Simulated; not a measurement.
Consider the substitution at a C–B bond: `FCBI` + `[NH2][Zn][OH]` → `[NH2][Zn][O]CF` + `BI`.

Computed with an electronic-structure code on PBE0-D4/def2-TZVP structures; ΔE is electronic, products minus reactants. CBS: MP2 limit from def2 TZ/QZ plus the TZ coupled-cluster correction, frozen cores. Functionals use def2-TZVPP. B3LYP here is the variant with VWN-RPA as its local correlation; programs differ in this. HSE06 is defined as in plane-wave codes. def2 core potentials past Kr. For I outer-core shells are correlated without core-valence functions, which leaves a few kJ/mol of doubt a bond. Scalar relativity is left out up to krypton. One conformer a species, not always the lowest.

`FCBI`:

Z-matrix (Å, degrees):
```
C
B 1 1.553
F 1 1.379 2 116.6
H 1 1.101 2 108.6 3 122.9
H 1 1.101 2 108.6 3 -122.9
I 2 2.099 1 122.4 3 0.0
H 2 1.191 1 119.6 3 -180.0
```

`[NH2][Zn][OH]`:

Cartesian coordinates in Å:
```
N 0.001 1.170 0.840
Zn 0.002 -0.153 -0.394
O 0.005 -1.268 -1.771
H 0.812 1.219 1.440
H -0.820 1.230 1.427
H 0.001 -2.198 -1.542
```

`[NH2][Zn][O]CF`:

Cartesian coordinates in Å:
```
N 1.681 1.181 -1.415
Zn 0.796 0.147 -0.218
O 0.131 -0.849 1.136
C -1.209 -0.794 1.198
F -1.685 0.098 0.189
H 2.460 0.742 -1.886
H 1.095 1.604 -2.123
H -1.693 -1.754 0.976
H -1.576 -0.374 2.144
```

`BI`:

Cartesian coordinates in Å:
```
B 0.191 -0.152 0.046
I -1.422 1.134 -0.342
H 0.738 -0.052 1.095
H 0.493 -0.931 -0.799
```

```
             level  ΔE (kJ/mol)  difference from CCSD(T)/CBS
       LDA (SPW92)         42.1                          7.8
            PBE-D4         40.1                          5.8
         revPBE-D4         38.4                          4.1
           BLYP-D4         36.4                          2.1
         r2SCAN-D4         32.8                         -1.5
            B97M-V         35.5                          1.2
           PBE0-D4         35.3                          1.0
          B3LYP-D4         33.1                         -1.2
        r2SCANh-D4         31.7                         -2.6
        r2SCAN0-D4         30.1                         -4.2
          HSE06-D4         35.3                          1.0
          BHLYP-D4         25.9                         -8.4
      CAM-B3LYP-D4         30.8                         -3.5
           ωB97X-V         27.3                         -7.0
           ωB97M-V         31.6                         -2.7
            B2PLYP         31.3                         -3.0
          PBE-QIDH         31.3                         -3.0
               PBE         39.2                          4.9
            revPBE         38.3                          4.0
              BLYP         34.8                          0.5
            r2SCAN         32.7                         -1.6
             B3LYP         31.6                         -2.7
           r2SCAN0         29.9                         -4.4
             HSE06         34.5                          0.2
             BHLYP         24.3                        -10.0
         CAM-B3LYP         29.9                         -4.4
           LC-ωPBE         34.2                         -0.1
RPA@PBE/def2-TZVPP         21.0                        -13.3
       HF/def2-SVP        -17.6                        -51.9
      MP2/def2-SVP         -0.4                        -34.7
     CCSD/def2-SVP         -5.8                        -40.1
    MP2/def2-TZVPP         35.7                          1.4
SCS-MP2/def2-TZVPP         28.9                         -5.4
   CCSD/def2-TZVPP         26.5                         -7.8
CCSD(T)/def2-TZVPP         27.2                         -7.1
     HF/def2-QZVPP          7.9                        -26.4
SCS-MP2/def2-QZVPP         33.4                         -0.9
      HF/CBS(def2)          8.0                        -26.3
     MP2/CBS(def2)         42.8                          8.5
    CCSD/CBS(def2)         33.7                         -0.6
       CCSD(T)/CBS         34.3                            0
```

Task: What do rigid-rotor, harmonic-oscillator terms from PBE0-D4/def2-TZVP frequencies (298.15 K, 1 bar) make of the CCSD(T)/CBS value? (An estimate is asked.)

Result: Computed: ΔZPE = -2.3 kJ/mol, ΔH = +32.8 kJ/mol, ΔS = 9 J/(mol·K), ΔG = +30.2 kJ/mol. Modes under 50 cm⁻¹ make the entropy rough.

Largest T1 diagnostic among the species: 0.017.

Leaving LDA and LC-ωPBE aside and taking each functional with its dispersion term where it has one, the values spread over 14.2 kJ/mol, from BHLYP-D4 to PBE-D4. From BLYP to BHLYP (50 % exact exchange), in def2-TZVPP and without D4, ΔE moves by −10.5 kJ/mol. In def2-TZVPP, CCSD(T) changes the Hartree–Fock value by +20.2 kJ/mol (the triples alone add +0.7 kJ/mol) and MP2 by +28.7 kJ/mol.

Wall-clock times of runs on species here (4 to 9 atoms): revPBE-D4/def2-TZVPP single point (4 runs), 0.5 to 2.5 s each on 2 to 4 threads; CCSD(T)/def2-SVP single point (2 runs), 0.45 to 4 s each on 2 to 4 threads; B3LYP-D4/def2-TZVPP single point (4 runs), 0.75 to 7.5 s each on 2 to 4 threads; r2SCAN-D4/def2-TZVPP single point (4 runs), 1.4 to 6.5 s each on 2 to 4 threads; MP2/def2-QZVPP single point, 14 s on 2 threads; PBE0-D4/def2-TZVP vibrational analysis (4 runs), 7.5 to 85 s each on 2 to 4 threads, plus one NVIDIA H100 GPU for one of the runs. They ran on various AMD EPYC and Arm Neoverse processors (where recorded). Some hosts and some GPUs were shared, so the times are rough. The program was a development build.
